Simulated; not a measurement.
Ir III, configuration [Kr] 4d10 4f14 5s2 5p5.5 5d7.5 (fractional occupations, a model configuration). Calculated with a radial shooting solver on a logarithmic mesh with Libxc functionals: Dirac Kohn-Sham, BLYP, spin-unpolarised, spherical densities, finite nucleus; open shells are shared between the two j in proportion to 2j + 1; Fermi nuclear charge, rms radius 5.4032 fm.

Spin-orbit splittings of the eigenvalues, e(l+1/2) - e(l-1/2), with zeta = 2 splitting/(2l+1) and mean radii in bohr:

| shell | occ. | splitting (eV) | zeta (eV) | <r> j=l-1/2 | <r> j=l+1/2 |
|---|---|---|---|---|---|
| 2p | 6 | 1628 | 1085 | 0.06017 | 0.06848 |
| 3p | 6 | 356.4 | 237.6 | 0.1801 | 0.1954 |
| 3d | 10 | 77.04 | 30.82 | 0.1705 | 0.1751 |
| 4p | 6 | 84.34 | 56.23 | 0.4266 | 0.4604 |
| 4d | 10 | 15.66 | 6.263 | 0.4719 | 0.4831 |
| 4f | 14 | 3.124 | 0.8925 | 0.5309 | 0.5385 |
| 5p | 5.5 | 13.73 | 9.153 | 1.061 | 1.159 |
| 5d | 7.5 | 1.347 | 0.5386 | 1.583 | 1.639 |
| 6p | 0 | 1.383 | 0.9220 | 3.053 | 3.302 |

The calculation behind this needed 0.25 s (wall time) on one thread (processor not recorded).
